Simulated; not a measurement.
At17+, 68 electrons, occupied as [Xe] 4f14. Calculated with a radial shooting solver on a logarithmic mesh with Libxc functionals: Dirac Kohn-Sham, PBE, spin-unpolarised, spherical densities, point nucleus.

Radial electron density D(r) = 4 pi r^2 rho(r):

r (bohr),D(r) (e/bohr)
0.0006788,8.845
0.0008839,12.92
0.001151,18.67
0.001511,26.88
0.001967,37.60
0.002562,51.38
0.003336,68.11
0.004378,87.37
0.005701,105.7
0.007423,120.2
0.009744,126.8
0.01269,123.7
0.01652,115.3
0.02169,112.5
0.02824,125.5
0.03677,149.3
0.04788,160.9
0.06284,144.6
0.08183,127.3
0.1066,140.9
0.1399,151.6
0.1821,115.9
0.2371,88.85
0.3113,102.7
0.4053,89.87
0.5278,49.85
0.6872,26.90
0.902,14.06
1.175,3.974
1.529,0.4238
2.007,0.01127

D(r) has 4 maxima, at r = 0.0101, 0.0471, 0.131, 0.332 bohr, and minima at 0.0202, 0.0838, 0.237 bohr, inside which lie 2.04, 11.01, 30.13 electrons.

The run behind this took 0.2 s (wall time) on one thread (processor not recorded).
